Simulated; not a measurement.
Reaction (substitution at a C–O bond): `B[Si](O)(F)OC` + `[OH][Zn][O][SiH3]` → `C[O][Zn][O][SiH3]` + `B[Si](O)(O)F`

Isolated molecules relaxed with PBE0-D4/def2-TZVP; ΔE leaves out vibrations. CCSD(T)/CBS is the MP2 limit (def2-TZVPP, def2-QZVPP) plus CCSD(T) − MP2 in def2-TZVPP, frozen cores. Functionals use def2-TZVPP. B3LYP here is the variant with VWN-RPA as its local correlation; programs differ in this. Scalar relativity is left out up to krypton. One conformer a species, not always the lowest.

Question: Is it downhill or uphill in electronic energy at CCSD(T)/CBS, and by how much? (Best estimate.)

Answer: The calculation gave: Uphill: ΔE = +11.7 kJ/mol.

Question: What do these levels give: r2SCAN-D4, PBE0-D4, B3LYP-D4, ωB97X-V, ωB97M-V, PBE0, HF/def2-TZVPP, MP2/def2-TZVPP, HF/def2-QZVPP, SCS-MP2/def2-QZVPP, MP2/CBS(def2), CCSD/CBS(def2)? (Best estimate.)

Answer: The calculation gave: r2SCAN-D4 9.3, PBE0-D4 9.7, B3LYP-D4 10.5, ωB97X-V 11.1, ωB97M-V 11.3, PBE0 8.1, HF/def2-TZVPP 7.6, MP2/def2-TZVPP 11.8, HF/def2-QZVPP 8.1, SCS-MP2/def2-QZVPP 11.9, MP2/CBS(def2) 12.6, CCSD/CBS(def2) 11.4 kJ/mol.

Largest T1 diagnostic among the species: 0.016.

In def2-TZVPP, CCSD(T) changes the Hartree–Fock value by +3.3 kJ/mol (the triples alone add +0.3 kJ/mol) and MP2 by +4.2 kJ/mol.

Wall-clock times of runs on species here (8 to 12 atoms): PBE0-D4/def2-TZVPP single point (4 runs), 2 to 3.6 s each on 2 to 4 threads, plus one NVIDIA H100 GPU for one of the runs; CCSD(T)/def2-TZVPP single point (2 runs), 2.8 to 5.5 min each on 2 to 4 threads. They ran on AMD EPYC 7R13 or Arm Neoverse V2. The hosts and some GPUs were shared, so the times are rough. The program was a development build.
